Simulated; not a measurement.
Problem. Ionisation ladder of lawrencium, from Lr LXXXIX to Lr CIII. Each ion is in the ground configuration listed by NIST, and IE = E(next ion) - E(this ion), with E = 0 for the bare nucleus. Calculated with a radial shooting solver on a logarithmic mesh with Libxc functionals: scalar-relativistic Kohn-Sham, exchange-only LDA, spin-polarised, spherical densities, point nucleus; open shells are filled with parallel spins first (spin-orbit coupling, left out, can overturn this in heavy ions).

| species | configuration | IE, Delta-SCF (eV) | <r> HOMO (bohr) |
|---|---|---|---|
| Lr LXXXIX | [Ne] 3s2 3p3 | 13762.0 | 0.121 |
| Lr XC | [Ne] 3s2 3p2 | 13949.1 | 0.121 |
| Lr XCI | [Ne] 3s2 3p1 | 14133.1 | 0.120 |
| Lr XCII | [Ne] 3s2 | ? | 0.116 |
| Lr XCIII | [Ne] 3s1 | ? | 0.116 |
| Lr XCIV | [Ne] | 34029 | 0.0456 |
| Lr XCV | [He] 2s2 2p5 | ? | 0.0454 |
| Lr XCVI | [He] 2s2 2p4 | 35012 | 0.0452 |
| Lr XCVII | [He] 2s2 2p3 | 35670 | 0.0449 |
| Lr XCVIII | [He] 2s2 2p2 | 36178 | 0.0447 |
| Lr XCIX | [He] 2s2 2p1 | 36675 | 0.0445 |
| Lr C | [He] 2s2 | 43411 | 0.0463 |
| Lr CI | [He] 2s1 | 43960 | 0.0462 |
| Lr CII | [He] | ? | 0.0113 |
| Lr CIII | 1s1 | 173804 | 0.0113 |

Estimate the withheld Delta-SCF values.

Solution. Lr XCII: 16127.0 eV (NIST 16000); Lr XCIII: 16339.9 eV (NIST 16200); Lr XCV: 34526 eV (NIST 32900); Lr CII: 171465 eV (NIST 170116).

Run times: 15 timed runs behind this needed 0.03 to 0.14 s of wall time each (median 0.09 s), on one thread (processor not recorded).
